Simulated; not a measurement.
One change: `N#Cc1cccnc1` becomes `Cc1cccnc1`.

PBE0-D4/def2-TZVP geometries, multiplicity 1.

| property | `N#Cc1cccnc1` |
| --- | --- |
| HOMO energy (PBE/def2-TZVPP) / eV | -6.56 |
| HOMO–LUMO gap (B3LYP/def2-TZVPP) / eV | 5.74 |
| ideal-gas entropy at 298 K and 1 bar (rigid rotor, harmonic PBE0-D4/def2-TZVP) / J/(mol·K) | 327 |
| LUMO energy (B3LYP/def2-TZVPP) / eV | -2.15 |
| HOMO energy (ωB97M-V/def2-TZVPP) / eV | -10.23 |
| LUMO energy (PBE/def2-TZVPP) / eV | -2.85 |

(1) What does the change do to each property? (An estimate is asked.)

## Answers

(1) The calculation gave: 
| property | `Cc1cccnc1` | shift |
| --- | --- | --- |
| HOMO energy (PBE/def2-TZVPP) / eV | -5.73 | 0.83 |
| HOMO–LUMO gap (B3LYP/def2-TZVPP) / eV | 6.07 | 0.33 |
| ideal-gas entropy at 298 K and 1 bar (rigid rotor, harmonic PBE0-D4/def2-TZVP) / J/(mol·K) | 328 | 1 |
| LUMO energy (B3LYP/def2-TZVPP) / eV | -0.98 | 1.17 |
| HOMO energy (ωB97M-V/def2-TZVPP) / eV | -9.40 | 0.83 |
| LUMO energy (PBE/def2-TZVPP) / eV | -1.70 | 1.15 |

With PBE0 the HOMO rises by 0.86 eV and the LUMO rises by 1.20 eV, so the gap widens by about 0.34 eV. PBE moves the HOMO by 0.83 eV and ωB97M-V by 0.83 eV. The zero-point energy changes by 75.4 kJ/mol with +6 modes. Modes under 60 cm⁻¹, often nearly free rotors, make the harmonic entropy too high.

B3LYP here is the variant with VWN-RPA as its local correlation; programs differ in this.

Positive LUMOs are unbound, so they and the gaps depend on the basis.

Wall-clock times of runs on species here (12 to 14 atoms): PBE0-D4/def2-TZVPP single point (2 runs), 2.2 to 16 s each; B97M-V/def2-TZVPP single point (2 runs), 2.8 to 17 s each; PBE0-D4/def2-TZVP relaxation (2 runs), 13 to 67 s each; PBE0-D4/def2-TZVP vibrational analysis (2 runs), 1.7 to 2.9 min each. They ran on one NVIDIA H100 GPU, with 2 threads of AMD EPYC 7R13. The hosts and some GPUs were shared with other jobs. The program was a development build.
